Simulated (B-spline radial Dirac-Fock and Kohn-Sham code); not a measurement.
# Kohn-Sham estimates against Dirac-Fock for the levels of Pu²⁴⁺

System: the Pu²⁴⁺ ion in the configuration [Xe] 4f14 5d2.

The density-functional columns are spherical, spin-unpolarised Dirac-Kohn-Sham results without Breit or QED terms: −ε is minus the orbital energy of the initial state and ΔSCF the difference of two total energies. The reference in the last column comes from Dirac-Fock energy differences between relaxed states, corrected for Breit and QED terms. All numbers are from a radial atomic solver, in eV; a selection of levels is shown. The Kohn-Sham columns are given as differences from the reference. For the 1s level of heavy atoms much of the gap between ΔSCF and the reference is the Breit and QED part, -794.5 eV here; for other levels the error of the functional can be larger.

```
level  LDA −ε − DF  LDA ΔSCF − DF  Dirac-Fock
    K        -18.3         +793.0    122398.1
   L1       -197.1          -30.2     23728.4
   L2       -119.9          +95.9     22882.4
   L3       -165.9           +2.0     18671.2
   M1       -129.7          -70.9      6545.7
   M2       -104.1          -41.0      6163.4
   M3       -106.1          -50.9      5177.6
   M4        -80.6          -15.9      4579.7
   M5        -83.8          -21.8      4384.5
   N1        -79.5          -48.2      2154.2
   N2        -68.2          -36.7      1979.7
   N3        -67.0          -37.9      1715.1
   N4        -50.8          -21.4      1436.8
   N5        -50.6          -21.9      1388.2
   N6        -30.4           -0.4      1023.1
   N7        -30.8           -1.2      1010.5
   O1        -25.5           -7.2       897.9
   O2        -15.9           +2.0       820.3
   O3        -16.5           +0.1       745.6
 O4,5        -13.4           +2.2       628.8
```

Values without a named source are computed, but for edge energies of neutral atoms, which are taken from tables.
